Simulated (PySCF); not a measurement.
The scaffold SiF3-X carries different groups X. All species are isolated molecules in the gas phase. Strings in code marks are SMILES.

The four lowest singlet excitations (Tamm–Dancoff). Level of theory: PBE-D3(BJ)/def2-TZVP in PySCF 2.14.0. Excitations are Tamm–Dancoff values on a coarser integration grid. The basis has no diffuse functions, so Rydberg states are missing or too high.

```tsv
state	energy (eV)	wavelength (nm)	oscillator strength
S1	9.12	136	0.169
S2	9.79	127	0.000
S3	10.01	124	0.005
S4	10.01	124	0.005
```

Question: Which member gives these states?
(A) `F[Si](F)(F)S`
(B) `C[Si](F)(F)F`
(C) `O[Si](F)(F)F`
(D) `F[Si](F)(F)[SeH]`

Answer: B, `C[Si](F)(F)F`
